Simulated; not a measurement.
All-electron atom: Hg III in [Xe] 4f14 5d10. Method: Dirac Kohn-Sham, BLYP, spin-unpolarised, spherical densities, finite nucleus; Fermi nuclear charge, rms radius 5.4648 fm; computed with a radial shooting solver on a logarithmic mesh with Libxc functionals.

Unscreened Slater integrals over Kohn-Sham orbitals (cm^-1). Large and small components are both included. Empty in this configuration: 6s1/2.

integral,value
"F0(5d5/2,5d5/2)",135220
"F2(5d5/2,5d5/2)",69678
"F4(5d5/2,5d5/2)",46016
"F0(5d5/2,5d3/2)",137730
"F2(5d5/2,5d3/2)",70966
"G2(5d5/2,5d3/2)",70859
"G4(5d5/2,5d3/2)",46840
"F0(5d5/2,5p3/2)",154160
"F2(5d5/2,5p3/2)",76266
"G1(5d5/2,5p3/2)",92469
"G3(5d5/2,5p3/2)",57132
"F0(5d5/2,5p1/2)",158550
"G3(5d5/2,5p1/2)",52020
"F0(5d5/2,6s1/2)",96960
"G2(5d5/2,6s1/2)",24009
"F0(5d3/2,5d3/2)",140410
"F2(5d3/2,5d3/2)",72479
"F0(5d3/2,5p3/2)",158020
"F2(5d3/2,5p3/2)",79425
"G1(5d3/2,5p3/2)",97960
"G3(5d3/2,5p3/2)",60554
"F0(5d3/2,5p1/2)",162830
"G1(5d3/2,5p1/2)",90463
"F0(5d3/2,6s1/2)",97709
"G2(5d3/2,6s1/2)",22023
"F0(5p3/2,5p3/2)",184830
"F2(5p3/2,5p3/2)",99434
"F0(5p3/2,5p1/2)",193140
"G2(5p3/2,5p1/2)",100940
"F0(5p3/2,6s1/2)",102060
"G1(5p3/2,6s1/2)",8460.2
"F0(5p1/2,5p1/2)",203120
"F0(5p1/2,6s1/2)",103140
"G1(5p1/2,6s1/2)",6466.0
"F0(6s1/2,6s1/2)",82757

Time and hardware: the calculation behind this needed 0.26 s on one thread (processor not recorded).
